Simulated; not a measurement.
Cartesian coordinates in Å:
```
B 0.1925 -0.2457 0.9469
O 0.0738 -0.6244 -0.3765
C -0.2385 0.2051 -1.3121
N -0.5139 0.9004 -2.1882
H 0.0000 0.8907 1.2423
H 0.4862 -1.1261 1.6876
```

The species carries charge 0 and has multiplicity 1.

Question: List the PBE0/def2-TZVPP orbital energies in eV. (An estimate is asked.)

Answer: the program gave: Occupied: -526.06, -391.69, -281.06, -186.78, -32.29, -25.80, -19.56, -15.19, -14.13, -13.35, -10.94, -10.57, -9.59, -9.48. Lowest empty: -2.00, 0.38, 1.40, 1.69, 1.90, 2.36, 3.21, 3.95.
